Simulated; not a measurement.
Vertical singlet–triplet gap (eV) of eight boron compounds: PBE beside PBE0, computed with an electronic-structure code for isolated molecules in the bases named; differences from unrounded values. The eight are the first of their class met in an unordered collection, after screening for sound electronic states; none was chosen by its value. Functionals give these values as differences of separate SCF runs (ΔSCF), EOM-CCSD as a root; each molecule has one DFT geometry for both levels.

```tsv
molecule	basis	PBE0
B(H)(Me)2(SH2) (C2H9BS), SMILES CBC.S (of its parts, which are bonded in the computed structure), neutral, multiplicity 1	def2-SVPD	6.13
B(F)(vinyl)(NH2) (C2H5BFN), SMILES C=CB(N)F	def2-SVPD	3.87
B(Br)(vinyl)(NH2) (C2H5BBrN), SMILES B(N)(C=C)Br	def2-SVPD	3.83
B(AsH2)(Me)2 (C2H8AsB), SMILES CB(C)[AsH2]	def2-SVPD	3.96
BClBr2, SMILES B(Br)(Cl)Br	def2-SVPD	4.71
B(Et)(OH)2 (C₂H₇BO₂), SMILES OB(O)CC	def2-SVPD	7.67
B(Cl)2(NCO) (CBCl₂NO), SMILES ClB(Cl)N=C=O	def2-SVPD	5.08
B(Cl)(OMe)(SeH) (CH4BClOSe), SMILES [SeH]B(Cl)OC	def2-SVPD	5.30
```

Estimate the PBE values and say how PBE differs from PBE0 over the set. (Estimate from the structure and the level; the computed values follow.)


```
molecule                                                                                                                    PBE  difference
-------------------------------------------------------------------------------------------------------------------------  ----  ----------
B(H)(Me)2(SH2) (C2H9BS), SMILES CBC.S (of its parts, which are bonded in the computed structure), neutral, multiplicity 1  5.86       -0.27
B(F)(vinyl)(NH2) (C2H5BFN), SMILES C=CB(N)F                                                                                3.99        0.12
B(Br)(vinyl)(NH2) (C2H5BBrN), SMILES B(N)(C=C)Br                                                                           3.93        0.10
B(AsH2)(Me)2 (C2H8AsB), SMILES CB(C)[AsH2]                                                                                 3.82       -0.14
BClBr2, SMILES B(Br)(Cl)Br                                                                                                 4.36       -0.35
B(Et)(OH)2 (C₂H₇BO₂), SMILES OB(O)CC                                                                                       7.02       -0.65
B(Cl)2(NCO) (CBCl₂NO), SMILES ClB(Cl)N=C=O                                                                                 4.61       -0.47
B(Cl)(OMe)(SeH) (CH4BClOSe), SMILES [SeH]B(Cl)OC                                                                           5.11       -0.19
```
PBE lies below PBE0 in 6 and above it in 2 of the eight; the mean signed difference is -0.23 and the largest -0.65 eV.
